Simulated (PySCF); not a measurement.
**How methods differ on the ionisation energy of Rf⁷⁰⁺**

Rf⁷⁰⁺ [Ar] 3d10 4s2 4p4 [4p1/2^2 4p3/2^2, M_J = 2] → Rf⁷¹⁺ [Ar] 3d10 4s2 4p3 [4p1/2^2 4p3/2^1, M_J = 3/2], as a difference of total energies. All numbers are calculated (PySCF 2.14, the two-component X2C-1e Hamiltonian, in an uncontracted even-tempered set (15 s from 14 bohr⁻², ratio 2.8; 14 p from 19 bohr⁻², ratio 2.8; 9 d from 33 bohr⁻², ratio 2.8; 4 f from 78 bohr⁻², ratio 3)). Correlated levels: [Ne] frozen; the 74 highest virtual spinors dropped. "Screened" scales the spin-orbit matrix elements by Boettger's factors to mimic the two-electron term; Breit and QED terms are absent.

| method | ionisation energy (eV) |
| --- | --- |
| GHF (screened spin-orbit) | 5295.7 |
| GMP2 (screened spin-orbit) | 5296.6 |

Breit and QED terms and the two-electron picture change are absent.

The labels give the starting determinants; with spin-orbit coupling the two ends relaxed to ⟨J²⟩ = 6.00, ⟨L²⟩ = 3.58, ⟨S²⟩ = 1.63 and ⟨J²⟩ = 3.75, ⟨L²⟩ = 2.86, ⟨S²⟩ = 1.67.

For comparison: 5300 ± 60 eV (theoretical estimate listed by NIST; NIST Atomic Spectra Database, ionization energies).
